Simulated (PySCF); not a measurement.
Dipole response of Lr⁵⁹⁺ (lawrencium, charge +59)

[Kr] 4d8, high-spin 3F determinant. All numbers are calculated (PySCF 2.14, the spin-free X2C one-electron Hamiltonian (Gaussian nucleus), in an uncontracted even-tempered set (18 s from 9.2 bohr⁻², ratio 2.5; 14 p from 12 bohr⁻², ratio 2.5; 8 d from 12 bohr⁻², ratio 2.5; 4 f from 55 bohr⁻², ratio 2.7; 3 g from 82 bohr⁻², ratio 2.7)). Coupled (time-dependent) response in atomic units; α is the mean over directions.

| method | mean α (bohr³) | C₆ (like pair) | S(−4) |
| --- | --- | --- | --- |
| PBE0 | 0.004853 | 0.0006887 | 6.614e-06 |

S(−4) is the Cauchy moment in α(ω) = α(0) + S(−4) ω² + …

Spin-orbit coupling is absent.

α(iu) at PBE0:

| u (hartree) | α(iu) (bohr³) |
| --- | --- |
| 0 | 0.004853 |
| 4.00 | 0.004751 |
| 8.00 | 0.004483 |
| 16.0 | 0.003759 |
| 24.0 | 0.003095 |
| 32.0 | 0.002581 |
| 40.0 | 0.002192 |
| 60.0 | 0.001567 |
| 80.0 | 0.001207 |
| 120 | 0.0008155 |
| 200 | 0.0004720 |

For an ion, C₆ is the dispersion term alone; charge-induced terms of lower order in 1/R come first.

Spin-orbit coupling is strong in this species (close to jj coupling), so the high-spin LS determinant is a model state, not a physical level.
